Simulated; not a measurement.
Charge is removed step by step from the 5d3/2 level of Re3+, starting from [Xe] 4f14 5d(3/2: 4, 5/2: 0). Calculated with a radial shooting solver on a logarithmic mesh with Libxc functionals: Dirac Kohn-Sham, PBEsol, spin-unpolarised, spherical densities, point nucleus. At the starting occupation the eigenvalue is -33.416 eV. Estimate the energy to remove one whole electron from this level, the eigenvalue at the end, and how far E(n) bends from a straight line.

Answer. Delta-SCF 39.787 eV; final eigenvalue -46.331 eV; the deviation from the straight line is -1.615 eV at 0.5 electron removed, the largest on the grid computed. Slater's transition state (half an electron removed) gives 39.744 eV. Integrating minus the eigenvalue over the occupation (Janak's theorem) gives 39.787 eV. The mean slope of the eigenvalue, de/dn, is 12.9 eV per electron. Ionisation energy of Re3+ in the NIST Atomic Spectra Database: 39 eV (theoretical).

Beside tabulated values, note that spin-unpolarised runs miss the spin-polarisation part of the exchange energy of open shells.

Time and hardware: 11 timed runs behind this took 0.17 s of wall time each, on one thread of Arm Neoverse V2. The hosts were shared, so the times are rough.
